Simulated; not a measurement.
Series: Si29H36, core. Gas-phase values, no solvent. Each species was relaxed from one start; no search for lower structures was made at this level. In the def2 sets, heavy atoms carry core potentials.

The dipole moment from two functionals at the same geometries (PBE-D3(BJ)/def2-SVP), both: PBE-D3(BJ)/def2-SVP and B3LYP-D3(BJ)/def2-SVP. B3LYP has the VWN-RPA correlation part, as in Gaussian.

| species | PBE-D3(BJ)/def2-SVP (D) |
|---|---|
| central Si replaced by Sb (SbSi28H36 (central Si replaced)) | 0.60 |
| central Si replaced by Al (AlSi28H36 (central Si replaced)) | 0.83 |
| central Si replaced by S (SSi28H36 (central Si replaced)) | 1.28 |
| central Si replaced by Se (SeSi28H36 (central Si replaced)) | 2.75 |

**Question.** What does B3LYP-D3(BJ)/def2-SVP give for each?

**Answer.** 
- central Si replaced by Sb (SbSi28H36 (central Si replaced)): 0.76
- central Si replaced by Al (AlSi28H36 (central Si replaced)): 0.96
- central Si replaced by S (SSi28H36 (central Si replaced)): 1.49
- central Si replaced by Se (SeSi28H36 (central Si replaced)): 3.62
Over these rows, drawn at random from the members with no instability flagged (it was tested for open shells, ions and some series alone), PBE minus B3LYP-D3(BJ): mean -0.34 D, from -0.87 D to -0.12 D.
